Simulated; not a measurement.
A geometry optimisation was started from the structure below. GaH2, start shape: bent 150.

```xyz
3

Ga     0.0000     0.0000    -0.2784
H      1.5583     0.0000     0.1392
H     -1.5583     0.0000     0.1392
```
Charge 0, spin multiplicity 2.

Method: frozen-core CCSD(T)/def2-TZVP, unrestricted.

After 5 energy evaluations the energy has fallen by 7.34 kcal/mol and the intended bonds are there, in a shape that is bent, 121°. The end point (C2v): minimum.

Final distances Ga1–H2 1.587 Å, Ga1–H3 1.587 Å; angles at Ga1 121°.

At the end point <S²> of the reference = 0.76. Bonds are judged by distance (1.2 times the sum of covalent radii, 1.32 for bridging hydrogen, 1.5 where pieces are held stiffly; atoms across a flat four-ring of two O, N, S or halogen bridges, and doubly bridged s-block atoms, are not joined).
